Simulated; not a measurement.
## Ligand exchange: C2H4BrF + SiH3(CH3) → C2H5F + SiH2(CH3)Br

Species: C2H4BrF `CC(F)Br`, singlet; SiH3(CH3) (methylsilane), singlet; C2H5F `CCF`, singlet; SiH2(CH3)Br, singlet. The partners trade Br for H: C–Br and Si–H bonds give way to C–H and Si–Br.

Shapes, held fixed at every level: PBE0-D4/def2-TZVP. Programs: an electronic-structure code. The zero-point and thermal change to 298 K, harmonic and unscaled (PBE0-D4/def2-TZVP), is +9.4 kJ/mol.

```
                level                   kind  ΔH(298 K) (kJ/mol)  less CCSD(T)/def2-TZVPP
          HF/def2-SVP           Hartree–Fock              -148.1                    -17.4
     SPW92/def2-TZVPP                    LDA              -120.3                    +10.4
  B3LYP-D4/def2-TZVPP          global hybrid              -130.8                     -0.1
   PBE0-D4/def2-TZVPP          global hybrid              -133.9                     -3.2
r2SCAN0-D4/def2-TZVPP          global hybrid              -137.8                     -7.1
    B2PLYP/def2-TZVPP          double hybrid              -133.4                     -2.7
       MP2/def2-TZVPP    perturbation theory              -135.3                     -4.6
   CCSD(T)/def2-TZVPP  coupled cluster or CI              -130.7                      0.0
```

The highest level, CCSD(T)/def2-TZVPP, gives ΔH(298 K) = -130.7 kJ/mol; the levels span -148.1 to -120.3. The column of differences is taken from that level and isn't an error. No measured value is set beside it here. Relativity is left out for Br unless named. Correlated rows may include outer-core shells of Br, which these sets cover unevenly.

Time and hardware: 32 timed runs behind this (inputs of 8 atoms) took 0.35 s to 2.4 min of wall time each (median 2 s), on 2 to 4 threads of Arm Neoverse V2 (where recorded). Among them: CCSD(T)/def2-SVP single point (4 runs), 0.35 to 7 s each; PBE0-D4/def2-TZVP vibrational analysis (4 runs), 18 s to 2.1 min each. This isn't a like-for-like benchmark. Some hosts were shared with other jobs. The program was a development build.
